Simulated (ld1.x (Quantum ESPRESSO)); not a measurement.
Transferability test, TM potential for gold

gold, norm-conserving Troullier–Martins (Kleinman–Bylander form), made with ld1.x (Quantum ESPRESSO) 7.5 (Wu–Cohen, fully relativistic). Core [Kr] 4d10 4f14, reference 5s2 5p6 5d10 6s0.5 6p0.5. Waves: 5p (bound): rc 1.10 bohr; 5d (bound): rc 2.10 bohr; 5s (bound): rc 1.20 bohr. Local part: the s channel. Core correction: Bessel-smoothed model core inside 0.75 bohr.

Open shells are filled in proportion to 2j + 1 (rel_dist='average').

Occupied shells without a wave of their own: 6p, 6s. They enter only through the test configuration that unscreens the potential, and ld1.x also counts them in the model core charge.

Energies are relative to the spin-unpolarised reference configuration 5s2 5p6 5d10 6s0.5 6p0.5; without spin polarisation the order of configurations can differ from experiment.

ld1.x takes every shell without a wave as core, so the model core holds the 6p, 6s electrons as well and exchange and correlation see them twice. This cancels in the reference configuration, but the file is broken for other ones, and its errors say nothing about a proper core correction.

```csv
valence configuration,charge,ΔE all-electron (eV),error AE − PS (meV)
5s2 5p6 5d10 6s1 6p0,0,-2.599,+231
5s2 5p6 5d10 6s0 6p0,+1,6.864,-405
5s2 5p6 5d9 6s0 6p0,+2,28.128,-665
5s1 5p6 5d10 6s1 6p0,+1,112.543,+190
5s2 5p6 5d10 6s0.5 6p0,+0.5,1.204,-39
5s2 5p6 5d10 6s0 6p1,0,2.738,-246
5s2 5p6 5d9 6s1 6p0,+1,9.585,+265
```

A Bessel basis up to 400 Ry misses an occupied level by 0.07 Ry, so cutoffs and ghosts were not judged. The potential misses its own reference levels by up to 0.5 eV.

Timing: the calculation behind this took 2.3 s of wall time on one thread (processor not recorded).
